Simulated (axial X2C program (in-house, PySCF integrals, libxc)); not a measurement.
Working with the constants of BaAt⁺

A bond curve at the PBE0 level, two-component, was computed with an axial X2C code built on PySCF integrals (basis At dyall-v2z [10s12p9d5f], Ba dyall-v2z [12s13p8d] (cores contracted in-house)) for the state Ω = 0 (closed shell). Its fit gives Re = 3.0962 Å, ωe = 152.2 cm⁻¹, ωexe = 0.209 cm⁻¹ and αe = 4.028e-05 cm⁻¹; the masses are 209.9871 and 137.9052 u. Two-component means X2C with spin–orbit coupling and atomic mean-field Coulomb and Gaunt terms.

Find the reduced mass, Be and the force constant.

From the PBE0 values: μ = 83.2393 u. Be = 16.8576/(μ Re²) = 0.02113 cm⁻¹. k = 5.8918×10⁻⁷ μ ωe² = 1.14 mdyn/Å.

Give B0, the J = 1←0 line in GHz and the most populated J at 300 K (kT = 208.5 cm⁻¹).

B0 = Be − αe/2 = 0.02111 cm⁻¹; 2B0 = 1.265 GHz; J(max) ≈ √(kT/2B0) − 1/2 = 69.8, so J = 70.

Where do the fundamental and the first overtone lie?

ν(1←0) = ωe − 2ωexe = 151.8 cm⁻¹; ν(2←0) = 2ωe − 6ωexe = 303.1 cm⁻¹.

Estimate the centrifugal constant by the Kratzer relation.

D = 4Be³/ωe² = 1.63e-09 cm⁻¹.

A Morse curve ties αe to the other constants (Pekeris). How well does that hold?

αe(Morse) = 6Be²/ωe × (√(ωexe/Be) − 1) = 3.774e-05 cm⁻¹; the PBE0 curve gives 4.028e-05 cm⁻¹, a ratio of 0.94.

Occupations by symmetry block were frozen at the best pattern of an incomplete PBE0 search.

Time and hardware: the run behind this (2 atoms in its input) took 11 s on one thread (processor not recorded).
